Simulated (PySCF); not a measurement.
Cu(IH)(OH), C3H5CuN2O (singlet state).
Cartesian coordinates in Å at the PBE0-D3(BJ)/def2-SVP level; atoms count from 1:
```xyz
12
C3H5CuN2O angstrom
Cu     0.026   -0.162   -2.152
C     -0.024   -0.046   -0.286
N     -1.037   -0.377    0.552
C     -0.732   -0.153    1.877
C      0.531    0.344    1.889
N      0.929    0.395    0.570
H     -1.915   -0.745    0.212
H     -1.420   -0.362    2.691
H      1.165    0.656    2.715
H      1.828    0.725    0.246
O     -0.035   -0.312   -3.931
H      0.798   -0.044   -4.332
```

Method used: PBE0-D3(BJ)/def2-SVP geometry optimisation, gas phase in PySCF.

Masses are those of the commonest isotopes; rigid-rotor values at the optimised geometry. The values belong to one conformer.

Task: Give the principal moments of inertia and the rotational constants in MHz.

Result: Ia = 55.13, Ib = 538.90, Ic = 594.03 u·Å²; 505379 MHz·u·Å²/I gives A = 9168, B = 937.8, C = 850.8 MHz.

Task: Classify the top.

Result: A near-prolate asymmetric top. Ray's parameter κ = (2B − A − C)/(A − C) = -0.979; −1 is the prolate and +1 the oblate limit.

Task: What does the inertial defect say?

Result: Planar: Δ = Ic − Ia − Ib = 0.00 u·Å². For a rigid frame Δ = −2 Σ m c², so it vanishes when all atoms lie in the ab plane; here none is more than 0.02 Å from it.

Task: Predict some low-J microwave lines.

Result: The dipole components are |μa| = 8.64 D, |μb| = 1.27 D, |μc| = 0.04 D. The squared components, which scale the intensities, stand as 1.00 : 0.02 : 0.00 (a : b : c). Some lines, for components of 0.1 D or more:

| type | branch | J(Ka,Kc) | MHz | lower level (cm⁻¹) |
| --- | --- | --- | --- | --- |
| a | Q | 4(1,3) ← 4(1,4) | 870 | 0.858 |
| b | R | 5(0,5) ← 4(1,4) | 1082 | 0.858 |
| a | R | 2(1,1) ← 1(1,0) | 3664 | 0.337 |
| a | R | 3(0,3) ← 2(0,2) | 5363 | 0.179 |
| a | R | 3(2,1) ← 2(2,0) | 5368 | 1.283 |
| a | R | 4(3,1) ← 3(3,0) | 7156 | 2.842 |
| b | Q | 2(1,1) ← 2(0,2) | 8405 | 0.179 |
| b | Q | 4(1,3) ← 4(0,4) | 8717 | 0.596 |
| a | R | 5(2,4) ← 4(2,3) | 8941 | 1.700 |
| a | R | 5(3,3) ← 4(3,2) | 8945 | 3.080 |
| a | R | 5(3,2) ← 4(3,1) | 8945 | 3.080 |
| b | R | 2(1,2) ← 1(0,1) | 11720 | 0.060 |
| b | Q | 4(2,2) ← 4(1,3) | 24397 | 0.887 |
| b | Q | 2(2,0) ← 2(1,1) | 24690 | 0.459 |
| b | Q | 3(2,2) ← 3(1,3) | 25082 | 0.625 |
| b | Q | 5(2,4) ← 5(1,5) | 25475 | 1.149 |
| b | R | 3(2,2) ← 2(1,1) | 30055 | 0.459 |
| b | R | 3(2,1) ← 2(1,2) | 30320 | 0.451 |
| b | R | 4(2,2) ← 3(1,3) | 32246 | 0.625 |
| b | R | 5(2,4) ← 4(1,3) | 33327 | 0.887 |
| b | R | 5(2,3) ← 4(1,4) | 34222 | 0.858 |
| b | Q | 5(3,2) ← 5(2,3) | 41349 | 2.000 |
| b | Q | 3(3,0) ← 3(2,1) | 41364 | 1.462 |
| b | R | 4(3,2) ← 3(2,1) | 48519 | 1.462 |
| b | R | 4(3,1) ← 3(2,2) | 48523 | 1.462 |
| b | R | 5(3,3) ← 4(2,2) | 50304 | 1.701 |
| b | R | 4(4,1) ← 3(3,0) | 65068 | 2.842 |

No frequency check. No vibrational averaging or centrifugal distortion is included, and the geometry carries the error of its method. Quadrupole hyperfine structure (14N) is left out.

Time and hardware: the PBE0-D3(BJ)/def2-SVP geometry optimisation behind this (12 atoms in its input) took 4.1 min on one thread of Intel Xeon at 2.5 GHz, with a peak memory of 0.55 GiB. The host was shared, so the time is rough.
